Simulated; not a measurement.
Question: All-electron atom: the thorium ion Th2+ in [Rn] 5f1 6d1 (the NIST ground configuration). All-electron calculation, scalar-relativistic Kohn-Sham, LDA (Slater exchange, VWN5 correlation), spin-polarised, spherical densities, finite nucleus; open shells are filled with parallel spins first (spin-orbit coupling, left out, can overturn this in heavy ions); Fermi nuclear charge, rms radius 5.7848 fm. Program: a radial shooting solver on a logarithmic mesh with Libxc functionals. Some entries of the table are withheld. Estimate them.

orbital  occ.  eigenvalue (eV)  r(max) (bohr)
1s down     1        -109837.1       0.008461
1s up       1        -109837.1       0.008461
2s up       1        -20378.69        0.05000
2s down     1        -20378.67        0.05000
2p up       3        -17075.58        0.04244
2p down     3        -17075.56        0.04244
3s up       1        -5113.767         0.1413
3s down     1        -5113.695         0.1413
3p up       3        -4191.006         0.1435
3p down     3        -4190.932         0.1435
3d up       5        -3358.757         0.1171
3d down     5        -3358.693         0.1171
4s up       1        -1291.041         0.3151
4s down     1        -1290.978         0.3151
4p up       3        -989.0898         0.3357
4p down     3        -989.0314         0.3357
4d up       5        -674.8340         0.3391
4d down     5        -674.7699         0.3391
4f up       7        -338.1065         0.2959
4f down     7        -338.0207         0.2959
5s up       1        -291.4923         0.6596
5s down     1        -291.2107         0.6594
5p up       3        -199.2229         0.7327
5p down     3        -198.8630         0.7324
5d up       5         -99.9310         0.8358
5d down     5         -99.4678         0.8353
6s up       1         -56.5244          1.419
6s down     1         -55.8098          1.417
6p up       3         -34.5216            (1)
6p down     3         -33.7320            (2)
6d up       1              (3)            (4)
5f up       1         -14.2632          1.174
5f down     0         -13.5597          1.170
6d down     0              (5)            (6)

Answer: 
(1) 6p up r(max) (bohr): 1.694
(2) 6p down r(max) (bohr): 1.692
(3) 6d up eigenvalue (eV): -14.3005
(4) 6d up r(max) (bohr): 2.416
(5) 6d down eigenvalue (eV): -13.4836
(6) 6d down r(max) (bohr): 2.414

Cost: the calculation behind this took 1.9 s of wall time on one thread (processor not recorded).
